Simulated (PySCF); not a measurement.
**`CO[C@@H]1C[C@@H](C)[C@H]1C`, C$_{7}$H$_{14}$O**

Geometry:
| atom | x (Å) | y (Å) | z (Å) |
| --- | --- | --- | --- |
| C1 | -3.057 | 0.097 | -0.543 |
| O2 | -2.043 | 0.315 | 0.404 |
| C3 | -0.750 | 0.176 | -0.124 |
| C4 | -0.229 | -1.256 | -0.369 |
| C5 | 1.058 | -0.900 | 0.399 |
| C6 | 2.263 | -0.697 | -0.504 |
| C7 | 0.366 | 0.388 | 0.913 |
| C8 | 1.109 | 1.709 | 0.886 |
| H9 | -4.003 | 0.240 | -0.026 |
| H10 | -3.015 | -0.920 | -0.950 |
| H11 | -2.982 | 0.810 | -1.374 |
| H12 | -0.634 | 0.818 | -1.010 |
| H13 | -0.840 | -1.995 | 0.146 |
| H14 | -0.096 | -1.552 | -1.408 |
| H15 | 1.323 | -1.603 | 1.191 |
| H16 | 3.092 | -0.263 | 0.049 |
| H17 | 2.020 | -0.043 | -1.338 |
| H18 | 2.586 | -1.656 | -0.907 |
| H19 | -0.049 | 0.225 | 1.909 |
| H20 | 1.939 | 1.692 | 1.589 |
| H21 | 1.499 | 1.925 | -0.105 |
| H22 | 0.433 | 2.512 | 1.171 |

Computed with GIAO HF/pcSseg-1 magnetisability, rotational g tensor and spin-rotation constants, non-relativistic, gas phase in PySCF. Geometry: GFN2-xTB.

(1) What are the magnetisability and the molar susceptibility?

(2) Split it along the inertial axes a, b, c into diamagnetic and paramagnetic parts about the centre of mass, with the quadrupole moment.

(3) And the rotational g tensor?

Results:

(1) Isotropic -1447 × 10⁻³⁰ J/T², or -87.2 × 10⁻⁶ cm³/mol; principal values -1545, -1455, -1342 × 10⁻³⁰ J/T², anisotropy 176 × 10⁻³⁰ J/T² (root of half the summed squared differences of the principal values). The susceptibility is in cgs units.

(2) 
```csv
axis,χ (10⁻⁶ cm³/mol),diamagnetic (10⁻⁶ cm³/mol),paramagnetic (10⁻⁶ cm³/mol),summed x² of all electrons (Å²),quadrupole Θ (D Å)
a,-91.6,-495.0,403.4,212.9,+2.25
b,-88.2,-1036.2,948.0,85.3,-2.05
c,-81.6,-1265.2,1183.5,31.4,-0.20
```
Anisotropies 2χaa − χbb − χcc = -13.4 and 2χbb − χaa − χcc = -3.1 × 10⁻⁶ cm³/mol. Θ is traceless in Buckingham's convention.

(3) 
| axis | rotational constant (GHz) | g | nuclear part | electronic part |
| --- | --- | --- | --- | --- |
| a | 3.4692 | -0.0022 | 0.6553 | -0.6575 |
| b | 1.3752 | -0.0015 | 0.6110 | -0.6124 |
| c | 1.1017 | -0.0051 | 0.6074 | -0.6125 |

Asymmetric top; isotopes 12C, 1H, 16O; no vibrational averaging.

Cost: the PySCF run behind this (22 atoms in its input) took 18 s on one thread of Arm Neoverse V2, with a peak memory of 1 GiB. The host was shared with other jobs.
